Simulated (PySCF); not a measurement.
Bonds (- single, = double, # triple, : aromatic): C1-C2, C2-O3, O3-C4, C4=C5, C5-Si6, Si6-F7, C4-Si8, Si8-Si9. C1 carries H10, H11, H12; C2 carries H13, H14; C5 carries H15; Si6 carries H16, H17; Si8 carries H18, H19; Si9 carries H20, H21, H22. Stereochemistry as in CCO/C(=C\[SiH2]F)[SiH2][SiH3].

- σ from GIAO-PBE0/pcSseg-1
- coordinates at the GFN2-xTB level
- program: PySCF 2.14.0 with density-fitted response routines
- single conformer, non-relativistic, one averaged value for each set of equivalent atoms, no solvent

Chemical shifts δ = σref − σ; 13C and 1H and 29Si vs TMS; 17O vs H2O; CFCl3 for 19F, all at this level.

| atoms | nucleus | count | Hirshfeld charge | δ (ppm) |
| --- | --- | --- | --- | --- |
| F7 | 19F | 1 | -0.22 | -231.9 |
| Si6 | 29Si | 1 | 0.41 | ? |
| Si9 | 29Si | 1 | 0.22 | ? |
| H15 | 1H | 1 | 0.05 | 5.46 |
| H20/H21/H22 | 1H | 3 | -0.07 | 3.58 |
| H10/H11/H12 | 1H | 3 | 0.05 | 1.36 |
| C4 | 13C | 1 | -0.01 | ? |
| C1 | 13C | 1 | -0.12 | ? |
| H18/H19 | 1H | 2 | -0.07 | 4.35 |
| O3 | 17O | 1 | -0.09 | 162.0 |
| H13/H14 | 1H | 2 | 0.04 | 4.03 |
| Si8 | 29Si | 1 | 0.24 | -83.5 |
| C5 | 13C | 1 | -0.18 | 122.7 |
| H16/H17 | 1H | 2 | -0.08 | ? |
| C2 | 13C | 1 | 0.01 | 70.2 |

Task: Estimate the values marked ?.

Result: 
- C4: 179.8 ppm, alkene carbon bearing oxygen; an sp2 carbon further deshielded by the attached heteroatom
- C1: 17.8 ppm, methyl carbon; aliphatic region, no heteroatom directly attached
- H16/H17: 5.53 ppm, hydrogen on a silicon bonded to C, F
- Si6: -7.5 ppm, silicon bonded to C, F, 2 H
- Si9: -113.5 ppm, silicon bonded to Si, 3 H

Shifts are as computed. Against solution values, carbons near 30 ppm lie about +3 ppm off and those near 130 ppm about +5 ppm. Of 1211 compounds with measured shifts, 218 miss one by over three times the rms of a fit or turn the order of signals round; such compounds aren't used in these exercises. Unscaled 19F shifts against computed CFCl3 carry errors that often reach 10 to 50 ppm. Experimental scales use liquid or dissolved standards, which lie at an offset from isolated H2O (liquid H2O: subtract about 36 ppm).

Time and hardware: the PBE0/pcSseg-1 NMR shielding run behind this (22 atoms in its input) took 53 s of wall time on one thread of Arm Neoverse V1, with a peak memory of 1.1 GiB. The host was shared, so the time is rough.
